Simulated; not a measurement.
Mg V, configuration [He] 2s2 2p4.

Method: scalar-relativistic Kohn-Sham, PBEsol, spin-polarised, spherical densities, finite nucleus; open shells are filled with parallel spins first; Fermi nuclear charge, rms radius 3.057 fm; computed with a radial shooting solver on a logarithmic mesh with Libxc functionals.

Energy parts (eV):
total: -5225.372
kinetic: 5233.574
electron-nucleus: -11875.124
Hartree: 1787.568
exchange-correlation: -371.390

Orbitals (lengths in bohr, moments of r in powers of bohr; r(max) is where P^2 peaks; r(90%) holds 90 % of the orbital's charge):
orbital,occ.,eigenvalue (eV),r(max),r(90%),<r^2>
1s up,1,-1356.920,0.08522,0.234,0.02305
1s down,1,-1353.923,0.08514,0.233,0.02294
2s up,1,-162.8898,0.5269,1.01,0.4957
2s down,1,-156.8727,0.5308,1.02,0.5087
2p up,3,-131.4387,0.4477,0.997,0.4492
2p down,1,-124.7823,0.4538,1.02,0.4692
3s up,0,-46.2125,1.697,2.74,3.990

The highest occupied level is 2p down at -124.78 eV. The electron density at the nucleus is 1166 e/bohr^3 (large components only). Summed over all electrons, <r^2> = 2.867 bohr^2, which gives a Langevin (diamagnetic) susceptibility term of -2.27 x 10^-6 cm^3/mol. For comparison, the ionisation energy in NIST's Atomic Spectra Database is 141.33 eV (semi-empirical). In exact Kohn-Sham theory the highest level is minus the ionisation energy, but local and semilocal functionals leave it too shallow, through self-interaction and a potential that decays too fast; potentials with the right tail come closer.

The run behind this took 0.07 s of wall time on one thread (processor not recorded).
